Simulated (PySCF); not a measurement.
Structure problem from calculated spectra and properties.

Formula: C4H5Cl2FSi.

| Property | Result |
| --- | --- |
| Polarisability | 104.4 au [B3LYP/def2-SVPD] |
| Rotational structure | rotational constants A, B, C: 1.166, 0.889, 0.728 GHz [GFN2-xTB] |
| UV, first state | lowest singlet excitation: 5.32 eV (233 nm, f = 0.006) [TDDFT B3LYP/def2-SVPD] |
| UV, strongest line | among the 8 lowest singlet transitions: S6 at 6.24 eV (199 nm, f = 0.130) [TDDFT B3LYP/def2-SVPD] |
| 13C NMR | chemical shifts (computed TMS as zero) by class: 104.8 (1 C), 82.0 (1 C), 75.0 (1 C), 5.6 (1 C) ppm [GIAO PBE0/pcSseg-1] |
| Triplet | lowest triplet excitation (Tamm–Dancoff): 4.68 eV [TDA B3LYP/def2-SVPD] |
| Dipole | 2.34 D [B3LYP/def2-SVPD] |
| 1H NMR | chemical shifts (computed TMS as zero) by class: 4.83 (2 H), 2.26 (3 H) ppm [GIAO PBE0/pcSseg-1] |

Gas-phase values; electronic properties from PySCF, density fitting. Levels stand in brackets. The structure is a single GFN2-xTB conformer in the gas phase; no vibrational or solvent corrections. Each NMR value is the plain mean over a class of atoms that symmetry, rotation or inversion makes alike.

Task: Propose a structure and show how it fits.

Result: Numbering: `[CH3:1][C:2]#[C:3][C:4]([Cl:5])([Cl:6])[SiH2:7][F:8]`. Its formula, C4H5Cl2FSi, gives 2 degrees of unsaturation: 0 rings and 2 π bonds in the structure found. 4 carbons fall into 4 classes; from least to most shielded: alkyne carbon [C2] (104.8 ppm), alkyne carbon [C3] (82.0 ppm), CCl2 carbon [C4] (75.0 ppm), propargylic carbon [C1] (5.6 ppm). Hydrogen classes from least to most shielded: 2 H on a fluorine-bound silicon, Si7 (4.83 ppm), 3 H on a propargylic carbon, C1 (2.26 ppm). The optimised geometry has point group C1 and is an asymmetric top. Structure: `CC#CC(Cl)(Cl)[SiH2]F`. Computed isomers that give other values at the same levels: `CC#C[SiH2]C(F)(Cl)Cl` (13C chemical shifts (computed TMS as zero) by class: 138.0 (1 C), 118.2 (1 C), 77.5 (1 C), 6.0 (1 C) ppm); `F[Si@H](Cl)C1=C(Cl)CC1` (13C chemical shifts (computed TMS as zero) by class: 161.4 (1 C), 149.7 (1 C), 41.5 (1 C), 29.3 (1 C) ppm); `C[SiH2]C#CC(F)(Cl)Cl` (13C chemical shifts (computed TMS as zero) by class: 119.7 (1 C), 104.8 (1 C), 104.6 (1 C), -5.6 (1 C) ppm). The assignments are read from this structure; whether some other isomer fits the data as well wasn't checked. NMR values of atoms bound to several Cl lack the spin–orbit term that these neighbours bring.

The values belong to the conformer `[CH3:1][C:2]#[C:3][C:4]([Cl:5])([Cl:6])[SiH2:7][F:8]`: C3–C4–Si7–F8 -56°.

Wall times with 13 atoms in the input: PBE0/pcSseg-1 NMR shielding (4 runs), 26 s to 1.9 min each; TDDFT B3LYP/def2-SVPD, 93 s. They ran on one thread of various Arm Neoverse and Intel Xeon processors. The times give a sense of scale, and aren't a controlled comparison. The hosts were shared with other jobs.
